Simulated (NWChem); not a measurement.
```tsv
	SMILES	formula	geometry optimised at
A	[SiH2]([SiH2]N)N	Si2N2H8	PBE0/def2-SVP
B	[PH2][GaH][PH2]	GaP2H5	B3LYP/6-31G* (spherical d)
C	[NH2][Hf]([NH2])([F])[F]	HfN2H4F2	PBE0/def2-SVP
D	Cl[Si](S)(Cl)S	SiH2S2Cl2	B3LYP/6-31G* (spherical d)
```

Q: Rank by dipole moment, lowest first, as NWChem gives it at PW91/def2-SVP; def2 core potentials past Kr. Flexible species stand in one conformer each, which need not be the lowest.

A: B (1.46 D), D (1.76 D), A (2.18 D), C (2.70 D)
